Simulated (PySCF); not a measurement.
Intended: C2H7AlO2, singlet, geometry from GFN2-xTB (such geometries of metal compounds can be far from the true shape), CAMB3LYP/6-31G in PySCF.

Here is a job for PySCF.
```python
from pyscf import gto, scf, dft

mol = gto.M(
    atom='''
Al   -0.270570    0.189504    0.598643
H    -0.861695    0.604198    1.907517
O    -0.786823    1.058539   -0.702455
C    -1.248672    1.822497   -1.778201
H    -1.182989    2.885587   -1.533671
H    -0.647715    1.626406   -2.669297
H    -2.290854    1.572747   -1.991958
O     0.794432   -1.064704    0.683762
C     1.690270   -2.131242    0.802418
H     1.961742   -2.511235   -0.185343
H     2.596587   -1.800763    1.315896
H     1.231881   -2.938694    1.378742
''',
    basis='6-31g',
    charge=0,
    spin=0,
    verbose=4,
)

mf = dft.RKS(mol)
mf.xc = 'camb3lyp'
mf.omega = 0
mf.kernel()
```

Output, abridged:

```
PySCF version 2.14.0

[INPUT] verbose = 4
[INPUT] num. atoms = 12
[INPUT] num. electrons = 48
[INPUT] charge = 0
[INPUT] spin (= nelec alpha-beta = 2S) = 0
[INPUT] symmetry False subgroup None
[INPUT] Mole.unit = angstrom
[INPUT] Symbol           X                Y                Z      unit          X                Y                Z       unit  Magmom
[INPUT]  1 Al    -0.270570000000   0.189504000000   0.598643000000 AA   -0.511303197524   0.358110659510   1.131271316388 Bohr   0.0
[INPUT]  2 H     -0.861695000000   0.604198000000   1.907517000000 AA   -1.628367552907   1.141768745010   3.604684707952 Bohr   0.0
[INPUT]  3 O     -0.786823000000   1.058539000000  -0.702455000000 AA   -1.486879978509   2.000348802171  -1.327447564831 Bohr   0.0
[INPUT]  4 C     -1.248672000000   1.822497000000  -1.778201000000 AA   -2.359648099413   3.444020192841  -3.360312884428 Bohr   0.0
[INPUT]  5 H     -1.182989000000   2.885587000000  -1.533671000000 AA   -2.235525218373   5.452969138605  -2.898218155188 Bohr   0.0
[INPUT]  6 H     -0.647715000000   1.626406000000  -2.669297000000 AA   -1.224003956773   3.073461907349  -5.044240275123 Bohr   0.0
[INPUT]  7 H     -2.290854000000   1.572747000000  -1.991958000000 AA   -4.329086651364   2.972061093231  -3.764255071636 Bohr   0.0
[INPUT]  8 O      0.794432000000  -1.064704000000   0.683762000000 AA    1.501258904590  -2.011998963729   1.292122914385 Bohr   0.0
[INPUT]  9 C      1.690270000000  -2.131242000000   0.802418000000 AA    3.194147376569  -4.027463685170   1.516350257421 Bohr   0.0
[INPUT] 10 H      1.961742000000  -2.511235000000  -0.185343000000 AA    3.707155107057  -4.745546384422  -0.350247509105 Bohr   0.0
[INPUT] 11 H      2.596587000000  -1.800763000000   1.315896000000 AA    4.906838288606  -3.402948885250   2.486683048411 Bohr   0.0
[INPUT] 12 H      1.231881000000  -2.938694000000   1.378742000000 AA    2.327917708055  -5.553326823903   2.605444776435 Bohr   0.0

nuclear repulsion = 219.392504745681
number of shells = 41
number of NR pGTOs = 162
number of NR cGTOs = 63
basis = 6-31g
ecp = {}

******** <class 'pyscf.dft.rks.RKS'> ********
method = RKS
initial guess = minao
damping factor = 0
level_shift factor = 0
DIIS = <class 'pyscf.scf.diis.CDIIS'>
diis_start_cycle = 1
diis_space = 8
diis_damp = 0
SCF conv_tol = 1e-09
SCF conv_tol_grad = None
SCF max_cycles = 50
direct_scf = True
direct_scf_tol = 1e-13
XC library pyscf.dft.libxc version 7.1.2
    S. Lehtola, C. Steigemann, M. J. T. Oliveira, and M. A. L. Marques,  SoftwareX 7, 1–5 (2018)
XC functionals = camb3lyp
    T. Yanai, D. P. Tew, and N. C. Handy,  Chem. Phys. Lett. 393, 51 (2004)
radial grids:
    Treutler-Ahlrichs [JCP 102, 346 (1995); DOI:10.1063/1.469408] (M4) radial grids

becke partition: Becke, JCP 88, 2547 (1988); DOI:10.1063/1.454033
pruning grids: <function nwchem_prune>
grids dens level: 3
symmetrized grids: False
atomic radii adjust function: <function treutler_atomic_radii_adjust>
small_rho_cutoff = 0
Set gradient conv threshold to 3.16228e-05
Initial guess from minao.
tot grids = 144240
init E= -491.486985062931
  HOMO = -0.537596704719248  LUMO = -0.145605890039424  gap/eV = 10.66661
cycle= 1 E= -491.091122170892  delta_E= 0.396  |g|= 1.32  |ddm|= 3.06
  HOMO = -0.241681767790086  LUMO = 0.070456992852109  gap/eV = 8.49373
cycle= 2 E= -491.158265351135  delta_E= -0.0671  |g|= 1.21  |ddm|= 1.73
  HOMO = -0.465154705167081  LUMO = 0.0259223773965707  gap/eV = 13.36289
cycle= 3 E= -491.445544987509  delta_E= -0.287  |g|= 0.0419  |ddm|= 0.888
  HOMO = -0.466549757908155  LUMO = 0.0271571057357118  gap/eV = 13.43445
cycle= 4 E= -491.446154077334  delta_E= -0.000609  |g|= 0.00902  |ddm|= 0.0654
  HOMO = -0.465884264629999  LUMO = 0.0271733010986221  gap/eV = 13.41678
cycle= 5 E= -491.446180668941  delta_E= -2.66e-05  |g|= 0.00223  |ddm|= 0.0107
  HOMO = -0.46594897255207  LUMO = 0.0271322359162784  gap/eV = 13.41742
cycle= 6 E= -491.446182753821  delta_E= -2.08e-06  |g|= 0.000328  |ddm|= 0.00365
  HOMO = -0.466017286873294  LUMO = 0.0270840893599154  gap/eV = 13.41797
cycle= 7 E= -491.446182821303  delta_E= -6.75e-08  |g|= 4.28e-05  |ddm|= 0.000682
  HOMO = -0.466019157375839  LUMO = 0.0270850360729509  gap/eV = 13.41805
cycle= 8 E= -491.446182822305  delta_E= -1e-09  |g|= 8.8e-06  |ddm|= 8.96e-05
  HOMO = -0.466019371661372  LUMO = 0.0270841995710138  gap/eV = 13.41803
cycle= 9 E= -491.446182822324  delta_E= -1.86e-11  |g|= 5.32e-06  |ddm|= 1.16e-05
  HOMO = -0.466019402274386  LUMO = 0.0270840061807787  gap/eV = 13.41803
Extra cycle  E= -491.446182822326  delta_E= -1.93e-12  |g|= 4.6e-06  |ddm|= 6.79e-06
converged SCF energy = -491.446182822326
```

### Question
What went wrong, and how is it mended?

### Answer
mf.omega = 0 was set on a range-separated functional. The run ends without an error, but with the wrong result: -491.44618 Eh against -473.16323 Eh for the correct input (-18.28 Eh). Mend: drop the line.
```diff
 mf.xc = 'camb3lyp'
-mf.omega = 0
 mf.kernel()
```
